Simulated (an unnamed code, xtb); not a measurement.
## Ligand exchange: C2H3N + C2H10Si2 → C2H4Si + C2H9NSi

Species: C2H3N `C#CN`, singlet; C2H10Si2 `CC[SiH2][SiH3]`, singlet; C2H4Si (ethynylsilane) `C#C[SiH3]`, singlet; C2H9NSi `CC[SiH2]N`, singlet. The partners trade NH2 for SiH3: C–NH2 and Si–SiH3 bonds give way to C–SiH3 and Si–NH2.

Shapes, held fixed at every level: PBE0-D4/def2-TZVP. Flexible molecules stand in one conformer, not always the lowest. Programs: unnamed code, xtb 6.7.1. The zero-point and thermal change to 298 K, harmonic and unscaled (PBE0-D4/def2-TZVP), is +0.2 kJ/mol.

Estimate ΔH(298 K) of this reaction.

The highest level, CCSD(T)/CBS estimate, gives ΔH(298 K) = -143.5 kJ/mol; the levels span -152.2 to -96.3. The column of differences is taken from that level and isn't an error. No measured value is set beside it here. The CBS estimate extrapolates MP2 from def2-TZVPP and def2-QZVPP and adds CCSD(T) − MP2 in the triple-zeta set, cores frozen.

```tsv
level	kind	ΔH(298 K) (kJ/mol)	less CCSD(T)/CBS estimate
GFN2-xTB	semi-empirical	-96.3	+47.2
HF/def2-TZVPP	Hartree–Fock	-152.2	-8.7
PBE-D4/def2-TZVPP	GGA	-102.5	+41.0
r2SCAN-D4/def2-TZVPP	meta-GGA	-124.8	+18.7
wB97M-V/def2-TZVPP	range-separated hybrid	-137.4	+6.1
B2PLYP/def2-TZVPP	double hybrid	-140.0	+3.5
MP2/def2-SVP	perturbation theory	-124.1	+19.4
CCSD(T)/def2-SVP	coupled cluster or CI	-115.0	+28.5
CCSD(T)/CBS estimate	coupled cluster or CI	-143.5	0.0
```

Cost (wall time): PBE0-D4/def2-TZVP vibrational analysis in the unnamed code (4 runs, 6 to 14 atoms), 15 s to 3.1 min each on 2 to 4 threads. Each time covers all that its run computed. Some hosts were shared, and the unnamed code was a development build.
